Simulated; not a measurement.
## Nudged elastic band run: CH₂BFO

Input file:

```yaml
crystal:
  periodic: [false, false, false]
  atoms:
    - { symbol: F, position_ang: [-1.45407, 0.01017, -0.925111] }
    - { symbol: C, position_ang: [-0.180138, -0.281408, -0.53367] }
    - { symbol: B, position_ang: [0.304884, 0.105176, 0.852191] }
    - { symbol: O, position_ang: [0.583371, 0.916349, -0.176612] }
    - { symbol: H, position_ang: [0.312093, -0.898179, -1.289052] }
    - { symbol: H, position_ang: [0.475961, 0.083893, 2.026155] }
basis:
  gaussian: { orbitals: def2-SVPD }
hamiltonian:
  xc: b3lyp
  dispersion: d4
neb:
  order_check: false
  images: 5
  f_tol: 0.03
  max_iterations: 60
  final_atoms:
    - { symbol: F, position_ang: [-2.2626142, 0.35332601, -0.35929153] }
    - { symbol: C, position_ang: [-1.29422361, -0.50112563, -0.16236541] }
    - { symbol: B, position_ang: [0.1319884, -0.04248329, 0.17997212] }
    - { symbol: O, position_ang: [1.13618415, 0.01125488, -0.73001401] }
    - { symbol: H, position_ang: [2.01842015, 0.0937051, -0.35306417] }
    - { symbol: H, position_ang: [0.31234611, 0.02132393, 1.378664] }
  initial_path:
    images:
      - { positions_ang: [[-1.45407, 0.01017, -0.925111], [-0.180138, -0.281408, -0.53367], [0.304884, 0.105176, 0.852191], [0.583371, 0.916349, -0.176612], [0.312093, -0.898179, -1.289052], [0.475961, 0.083893, 2.026155]] }
      - { positions_ang: [[-1.48896679, 0.02932381, -0.88767047], [-0.24611319, -0.31343389, -0.49543572], [0.25574185, 0.1668731, 0.8603606], [0.61655248, 0.79669802, -0.29365109], [0.4254901, -0.7837428, -1.23935027], [0.47939654, 0.04028276, 2.00964794]] }
      - { positions_ang: [[-1.52386359, 0.04847762, -0.85022994], [-0.31208837, -0.34545977, -0.45720143], [0.2065997, 0.22857019, 0.86853021], [0.64973397, 0.67704705, -0.41069018], [0.5388872, -0.66930661, -1.18964854], [0.48283208, -0.00332748, 1.99314089]] }
      - { positions_ang: [[-1.55876038, 0.06763142, -0.81278941], [-0.37806356, -0.37748566, -0.41896715], [0.15745756, 0.29026729, 0.87669981], [0.68291545, 0.55739607, -0.52772927], [0.6522843, -0.55487041, -1.13994681], [0.48626763, -0.04693772, 1.97663383]] }
      - { positions_ang: [[-1.79337832, 0.16286295, -0.66162345], [-0.68345024, -0.41869898, -0.33343324], [0.14896784, 0.17935043, 0.64445725], [0.83400502, 0.37534901, -0.59515752], [1.10766292, -0.33867857, -0.87765259], [0.42829379, -0.02418384, 1.77731055]] }
      - { positions_ang: [[-2.02799626, 0.25809448, -0.51045749], [-0.98883692, -0.45991231, -0.24789932], [0.14047812, 0.06843357, 0.41221469], [0.98509458, 0.19330194, -0.66258577], [1.56304153, -0.12248674, -0.61535838], [0.37031995, -0.00142995, 1.57798728]] }
      - { positions_ang: [[-2.2626142, 0.35332601, -0.35929153], [-1.29422361, -0.50112563, -0.16236541], [0.1319884, -0.04248329, 0.17997212], [1.13618415, 0.01125488, -0.73001401], [2.01842015, 0.0937051, -0.35306417], [0.31234611, 0.02132393, 1.378664]] }
```

Run as:

```bash
$ dft run input.yaml --threads 2 --pin off --max-ram 3072MiB --backend cpu --events-out ev --progress --plain --runs-dir out
```

Output, in part (warnings, iteration lines, the closing report on the highest movable image, with atoms numbered from 0):

```
NEB end point (image 0): max|allowed force component| = 1.059e-2 eV/Å (the criterion of neb.relax_end_points is 1.000e-2)
NEB end point (image 6): max|allowed force component| = 1.451e-2 eV/Å (the criterion of neb.relax_end_points is 1.000e-2)
NEB iter   1: max|band force component| = 4.571e1 eV/Å  barrier→ = 8.1071 eV  barrier← = 6.2461 eV  Δτ_max = 0.1950 Å  (207 SCF iters)
NEB iter   2: max|band force component| = 3.988e0 eV/Å  barrier→ = 4.4575 eV  barrier← = 2.5964 eV  Δτ_max = 0.2000 Å  (189 SCF iters)
NEB iter   3: max|band force component| = 3.664e0 eV/Å  barrier→ = 3.7221 eV  barrier← = 1.8610 eV  Δτ_max = 0.2000 Å  (194 SCF iters)
NEB iter   4: max|band force component| = 3.467e0 eV/Å  barrier→ = 2.9466 eV  barrier← = 1.0855 eV  Δτ_max = 0.1982 Å  (196 SCF iters)
NEB iter   5: max|band force component| = 4.516e0 eV/Å  barrier→ = 2.8213 eV  barrier← = 0.9602 eV  Δτ_max = 0.0987 Å  (195 SCF iters)
NEB iter   6: max|band force component| = 1.945e0 eV/Å  barrier→ = 2.7992 eV  barrier← = 0.9381 eV  Δτ_max = 0.1936 Å  (194 SCF iters)
NEB iter   7: max|band force component| = 1.118e0 eV/Å  barrier→ = 2.7684 eV  barrier← = 0.9073 eV  Δτ_max = 0.1584 Å  (188 SCF iters)
NEB iter   8: max|band force component| = 1.381e0 eV/Å  barrier→ = 2.7453 eV  barrier← = 0.8842 eV  Δτ_max = 0.0448 Å  (183 SCF iters)
NEB iter   9: max|band force component| = 5.633e-1 eV/Å  barrier→ = 2.7236 eV  barrier← = 0.8626 eV  Δτ_max = 0.0551 Å  (173 SCF iters)
NEB iter  10: max|band force component| = 7.590e-1 eV/Å  barrier→ = 2.6829 eV  barrier← = 0.8218 eV  Δτ_max = 0.0269 Å  (180 SCF iters)
NEB iter  11: max|band force component| = 7.472e-1 eV/Å  barrier→ = 2.6700 eV  barrier← = 0.8089 eV  CI = image 2  Δτ_max = 0.0543 Å  (178 SCF iters)
NEB iter  12: max|band force component| = 6.132e-1 eV/Å  barrier→ = 2.7506 eV  barrier← = 0.8895 eV  CI = image 2  Δτ_max = 0.0539 Å  (171 SCF iters)
NEB iter  13: max|band force component| = 5.196e-1 eV/Å  barrier→ = 2.7652 eV  barrier← = 0.9042 eV  CI = image 2  Δτ_max = 0.0258 Å  (173 SCF iters)
NEB iter  14: max|band force component| = 1.369e-1 eV/Å  barrier→ = 2.7497 eV  barrier← = 0.8886 eV  CI = image 2  Δτ_max = 0.0142 Å  (180 SCF iters)
NEB iter  15: max|band force component| = 3.454e-2 eV/Å  barrier→ = 2.7488 eV  barrier← = 0.8877 eV  CI = image 2  Δτ_max = 0.0030 Å  (179 SCF iters)
NEB iter  16: max|band force component| = 2.263e-2 eV/Å  barrier→ = 2.7487 eV  barrier← = 0.8876 eV  CI = image 2  Δτ_max = 0.0000 Å  (316 SCF iters)
Total energy: -6502.04036193 eV, -238.9455760595 hartree
Atom 0 at    -1.716358     0.031724    -0.732165 Å, force     0.024751    -0.022455     0.009912 eV/Å
Atom 1 at    -0.582889    -0.590631    -0.475036 Å, force    -0.010365     0.018854    -0.014864 eV/Å
Atom 2 at     0.294831     0.033944     0.697130 Å, force    -0.018281     0.019003    -0.004521 eV/Å
Atom 3 at     1.115784     0.446423    -0.278650 Å, force     0.017224    -0.012888     0.000968 eV/Å
Atom 4 at     0.626791    -0.244409    -1.122028 Å, force    -0.016806     0.003017     0.001896 eV/Å
Atom 5 at     0.303942     0.258952     1.864651 Å, force     0.003476    -0.005532     0.006609 eV/Å
Dipole moment:    -0.068495    -0.083488     0.171710 e Å
```

It converged. The profile has 2 maxima (images 2, 5) with wells between them (image 3): this band takes more than one step, which may be the mechanism or a detour left from its start path. Neighbouring images differ by up to 1.7 eV, so the band resolves the path poorly. A vibrational analysis at the climbing image gives one clearly imaginary mode, 1588i cm⁻¹: a first-order saddle point. The orbitals stay closed-shell, which can raise the energy where a bond breaks towards radicals; this wasn't checked here.

Final band (atoms are numbered from 1 in the order of the input):

| image | path coordinate (Å) | energy (eV) | C2–O4 (Å) | C2–H5 (Å) | O4–H5 (Å) |
| --- | --- | --- | --- | --- | --- |
| 0 | 0.00 | 0.00 | 1.46 | 1.09 | 2.15 |
| 1 | 0.66 | 1.02 | 1.80 | 1.09 | 1.84 |
| 2 | 1.33 | 2.75 | 2.00 | 1.41 | 1.19 |
| 3 | 2.05 | 2.00 | 2.39 | 2.30 | 0.97 |
| 4 | 2.77 | 2.03 | 2.60 | 2.93 | 0.95 |
| 5 | 3.49 | 2.14 | 2.39 | 3.18 | 0.96 |
| 6 | 4.21 | 1.86 | 2.55 | 3.37 | 0.96 |

Time of the run: 88 s on 2 threads of Intel(R) Xeon(R) Platinum 8488C (Sapphire Rapids) (shared host), peak memory 0.2 GiB.
